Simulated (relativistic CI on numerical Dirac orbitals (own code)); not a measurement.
## Level scheme of Lv LXXXIX

Calculated at this level of theory: Dirac-Coulomb-Breit CI, KLI orbitals optimised for each configuration, QED by a radiative potential, unscaled Slater integrals (own radial code, finite nucleus).

Configuration list (outside the closed core [Ne] 3s2): 3p6 3d10, 3p6 3d9 4s, 3p6 3d9 4p, 3p6 3d9 4d, 3p5 3d10 4s, 3p6 3d8 4s2, 3p6 3d9 4f, 3p6 3d8 4s 4p, 3p5 3d10 4p, 3p6 3d8 4s 4d, 3p6 3d9 5s, 3p6 3d8 4p2, 3p5 3d9 4s2, 3p5 3d10 4d, 3p6 3d9 5p, 3p6 3d8 4p 4d. Levels of other configurations are missing.

| No. | Configuration | Term | J | E (Ry) | % | Landé g | jj configuration (%) |
| --- | --- | --- | --- | --- | --- | --- | --- |
| 1 | 3p6 3d10 | 1S | 0 | 0.000 | 100 |  | closed (100) |
| 2 | 3p6 3d9 4s | 3D | 3 | 304.687 | 100 | 1.303 | 3d5/2^5 4s (100) |
| 3 | 3p6 3d9 4s | 1D | 2 | 305.010 | 59 | 1.035 | 3d5/2^5 4s (100) |
| 4 | 3p6 3d9 4p | 3P° | 2 | 320.271 | 49 | 1.259 | 3d5/2^5 4p1/2 (100) |
| 5 | 3p6 3d9 4p | 3F° | 3 | 320.370 | 45 | 1.080 | 3d5/2^5 4p1/2 (100) |
| 6 | 3p6 3d9 4s | 3D | 1 | 345.827 | 100 | 0.462 | 3d3/2^3 3d5/2^6 4s (100) |
| 7 | 3p6 3d9 4s | 3D | 2 | 345.981 | 59 | 1.067 | 3d3/2^3 3d5/2^6 4s (100) |
| 8 | 3p6 3d9 4p | 3F° | 2 | 361.293 | 75 | 0.733 | 3d3/2^3 3d5/2^6 4p1/2 (100) |
| 9 | 3p6 3d9 4p | 3D° | 1 | 361.924 | 50 | 0.799 | 3d3/2^3 3d5/2^6 4p1/2 (100) |
| 10 | 3p5 3d10 4s | 3P° | 2 | 398.416 | 99 | 1.464 | 3p3/2^3 4s (99) |
| 11 | 3p5 3d10 4s | 1P° | 1 | 398.910 | 65 | 1.130 | 3p3/2^3 4s (98) |
| 12 | 3p6 3d9 4p | 3F° | 4 | 410.509 | 100 | 1.224 | 3d5/2^5 4p3/2 (100) |
| 13 | 3p6 3d9 4p | 1D° | 2 | 410.995 | 46 | 1.184 | 3d5/2^5 4p3/2 (99) |
| 14 | 3p6 3d9 4p | 3D° | 3 | 411.247 | 71 | 1.212 | 3d5/2^5 4p3/2 (100) |
| 15 | 3p6 3d9 4p | 1P° | 1 | 411.248 | 59 | 1.065 | 3d5/2^5 4p3/2 (98) |
| 16 | 3p5 3d10 4p | 3P | 1 | 413.884 | 49 | 1.470 | 3p3/2^3 4p1/2 (98) |
| 17 | 3p5 3d10 4p | 3D | 2 | 414.237 | 50 | 1.134 | 3p3/2^3 4p1/2 (99) |
| 18 | 3p6 3d9 4d | 3P | 1 | 432.098 | 49 | 1.482 | 3d5/2^5 4d3/2 (98) |
| 19 | 3p6 3d9 4d | 3G | 4 | 432.163 | 50 | 1.023 | 3d5/2^5 4d3/2 (100) |
| 20 | 3p6 3d9 4d | 3D | 2 | 432.619 | 50 | 1.144 | 3d5/2^5 4d3/2 (99) |
| 21 | 3p6 3d9 4d | 3F | 3 | 432.765 | 50 | 1.058 | 3d5/2^5 4d3/2 (100) |
| 22 | 3p6 3d9 4d | 1P | 1 | 447.387 | 56 | 1.163 | 3d5/2^5 4d5/2 (100) |
| 23 | 3p6 3d9 4d | 3G | 5 | 447.586 | 100 | 1.177 | 3d5/2^5 4d5/2 (100) |
| 24 | 3p6 3d9 4d | 3D | 3 | 448.206 | 61 | 1.175 | 3d5/2^5 4d5/2 (100) |
| 25 | 3p6 3d9 4d | 1D | 2 | 448.413 | 48 | 1.172 | 3d5/2^5 4d5/2 (100) |
| 26 | 3p6 3d9 4d | 3F | 4 | 448.456 | 80 | 1.177 | 3d5/2^5 4d5/2 (100) |
| 27 | 3p6 3d9 4p | 3P° | 0 | 451.329 | 100 |  | 3d3/2^3 3d5/2^6 4p3/2 (100) |
| 28 | 3p6 3d9 4p | 3F° | 3 | 451.843 | 53 | 1.041 | 3d3/2^3 3d5/2^6 4p3/2 (100) |
| 29 | 3p6 3d9 4p | 3P° | 1 | 451.859 | 52 | 1.031 | 3d3/2^3 3d5/2^6 4p3/2 (100) |
| 30 | 3p6 3d9 4p | 3D° | 2 | 452.256 | 53 | 1.041 | 3d3/2^3 3d5/2^6 4p3/2 (100) |
| 31 | 3p6 3d9 4d | 3P | 0 | 452.576 | 59 |  | 3d5/2^5 4d5/2 (96) |
| 32 | 3p6 3d9 4f | 3P° | 0 | 468.064 | 100 |  | 3d5/2^5 4f5/2 (100) |
| 33 | 3p6 3d9 4f | 3P° | 1 | 468.628 | 62 | 1.104 | 3d5/2^5 4f5/2 (98) |
| 34 | 3p6 3d9 4f | 3H° | 5 | 468.882 | 52 | 1.004 | 3d5/2^5 4f5/2 (100) |
| 35 | 3p6 3d9 4f | 3D° | 2 | 469.269 | 53 | 1.025 | 3d5/2^5 4f5/2 (100) |
| 36 | 3p6 3d9 4f | 3F° | 3 | 469.658 | 53 | 1.020 | 3d5/2^5 4f5/2 (100) |
| 37 | 3p6 3d9 4f | 3G° | 4 | 469.740 | 51 | 1.007 | 3d5/2^5 4f5/2 (100) |
| 38 | 3p6 3d9 4d | 3G | 3 | 473.176 | 82 | 0.773 | 3d3/2^3 3d5/2^6 4d3/2 (100) |
| 39 | 3p6 3d9 4d | 3D | 1 | 473.210 | 55 | 0.780 | 3d3/2^3 3d5/2^6 4d3/2 (100) |
| 40 | 3p6 3d9 4f | 3H° | 6 | 473.818 | 100 | 1.145 | 3d5/2^5 4f7/2 (100) |
| 41 | 3p6 3d9 4d | 3F | 2 | 474.068 | 67 | 0.774 | 3d3/2^3 3d5/2^6 4d3/2 (100) |
| 42 | 3p6 3d9 4f | 1D° | 2 | 474.102 | 53 | 1.112 | 3d5/2^5 4f7/2 (100) |
| 43 | 3p6 3d9 4f | 3F° | 4 | 474.737 | 65 | 1.140 | 3d5/2^5 4f7/2 (100) |
| 44 | 3p6 3d9 4f | 3G° | 5 | 474.943 | 83 | 1.145 | 3d5/2^5 4f7/2 (100) |
| 45 | 3p6 3d9 4f | 3D° | 3 | 475.059 | 47 | 1.124 | 3d5/2^5 4f7/2 (100) |

Energies count from the lowest computed level; ° marks odd parity. Filled j subshells are mostly left out of the jj labels.

The mean weight of the leading LS term, summed over parents, in these 45 levels is 66 %, and that of the leading jj configuration (from the same eigenvectors) 100 %, so jj coupling describes them better and the LS labels are nominal.

At this charge energies of transitions that change n are usually good to better than 1 %, and those within a shell (Δn = 0) to a few per cent.

LS names give the leading component of a level, which can be under half, so a name can repeat, a term be missing and a line seem to break the LS rules.

The run behind this took 0.76 s on one thread (processor not recorded).
